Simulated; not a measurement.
All-electron atom: V2+ in [Ar] 3d3.

All-electron calculation, Dirac Kohn-Sham, PBE, spin-unpolarised, spherical densities, finite nucleus; open shells fill j = l - 1/2 first; Fermi nuclear charge, rms radius 3.6002 fm. Program: a radial shooting solver on a logarithmic mesh with Libxc functionals.

Energy parts (hartree):
part                       energy
total                  -948.20958
kinetic                 958.42134
electron-nucleus      -2245.74279
Hartree                 383.90741
exchange-correlation    -44.79554

Orbitals (lengths in bohr, moments of r in powers of bohr; <r^-3> diverges for s and p1/2):
\begin{tabular}{lrrr}
orbital & occ. & eigenvalue (hartree) & <r^-3> \\ \hline
1s1/2 & 2 & -197.7282 & - \\
2s1/2 & 2 & -22.74292 & - \\
2p1/2 & 2 & -19.26278 & - \\
2p3/2 & 4 & -19.00179 & 304.8 \\
3s1/2 & 2 & -3.18733 & - \\
3p1/2 & 2 & -2.24539 & - \\
3p3/2 & 4 & -2.21487 & 35.89 \\
3d3/2 & 3 & -0.78408 & 2.765 \\
3d5/2 & 0 & -0.78147 & 2.730 \\
\end{tabular}

The highest occupied level is 3d3/2 at -21.336 eV. For comparison, the ionisation energy in NIST's Atomic Spectra Database is 29.311 eV (measured). In exact Kohn-Sham theory the highest level is minus the ionisation energy, but local and semilocal functionals leave it too shallow, through self-interaction and a potential that decays too fast; potentials with the right tail come closer. The density falls to 0.001 e/bohr^3 at r = 3.16 bohr. Summed over all electrons, <r^2> = 16.85 bohr^2, which gives a Langevin (diamagnetic) susceptibility term of -13.3 x 10^-6 cm^3/mol. The electron density at the nucleus is 9882 e/bohr^3.

Beside tabulated values, note that spin-unpolarised runs miss the spin-polarisation part of the exchange energy of open shells.

Time and hardware: the run behind this took 0.09 s on one thread (processor not recorded).
